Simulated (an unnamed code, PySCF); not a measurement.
Pulling on the O3–H4 bond in GaH3O2 (SMILES [OH][GaH][OH]) (multiplicity 1 held, fragments rigid). Energies count from the point at 0.963 Å.
Geometry at that point (charge 0, multiplicity 1):
| atom | x (Å) | y (Å) | z (Å) |
|---|---|---|---|
| Ga | -0.2440 | -0.1775 | -0.1512 |
| H | -1.3542 | -1.0163 | -0.8271 |
| O | 0.0204 | 1.5378 | -0.5766 |
| H | 0.7423 | 1.9403 | -0.0819 |
| O | 0.9023 | -0.7560 | 1.1056 |
| H | 0.7953 | -1.6758 | 1.3651 |

R- and RO- levels are restricted; in cc, def2 and unpolarised 6-31G sets they are followed outwards from rest. U- levels take the lowest unrestricted solution at each point, which mixes spins at long bonds. Active spaces are followed from a long bond inwards. Levels need not reach the same state.

Correlated levels freeze the cores. Filled d and f shells under p-block atoms count as core. Rows in LANL2DZ carry no dispersion term and start afresh at each structure. LANL2DZ brings its own core potentials from Na on.

The values were computed with the unnamed code with Gaussian orbitals; PySCF for LANL2DZ rows.

```csv
level,energy at R = 3.082 Å (kcal/mol)
U-PBE/cc-pVTZ,120.37
U-r2SCAN/cc-pVTZ,119.30
U-B3LYP/LANL2DZ,116.83
R-B3LYP/cc-pVTZ,[?]
U-wB97X-V/cc-pVTZ,121.82
U-CCSD/cc-pVTZ,121.91
R-CCSD(T)/cc-pVTZ,114.77
"FIC-MRCISD on CASSCF(4,3)/cc-pVTZ",119.42
"FIC-MRCISD+Q on CASSCF(4,3)/cc-pVTZ",121.92
```

Restricted coupled cluster breaks down at so long a bond, where its curve can end too high or turn over: the R-CCSD(T) value of 114.77 kcal/mol, below the 121.92 of FIC-MRCISD+Q, reflects a failure of the method and is not the bond's true energy.

### Question
Fill in the missing entries.

### Answer

- R-B3LYP/cc-pVTZ, energy at R = 3.082 Å (kcal/mol): 164.73

Doubts at one or more of the structures used: a spin-contaminated determinant (U-PBE/cc-pVTZ, U-r2SCAN/cc-pVTZ, U-B3LYP/LANL2DZ, U-wB97X-V/cc-pVTZ, U-CCSD/cc-pVTZ); a restricted determinant that unrestricted orbitals would lower (R-B3LYP/cc-pVTZ, R-CCSD(T)/cc-pVTZ); other coupled-cluster roots lie near (R-CCSD(T)/cc-pVTZ); active orbitals that take no part (FIC-MRCISD on CASSCF(4,3)/cc-pVTZ, FIC-MRCISD+Q on CASSCF(4,3)/cc-pVTZ).
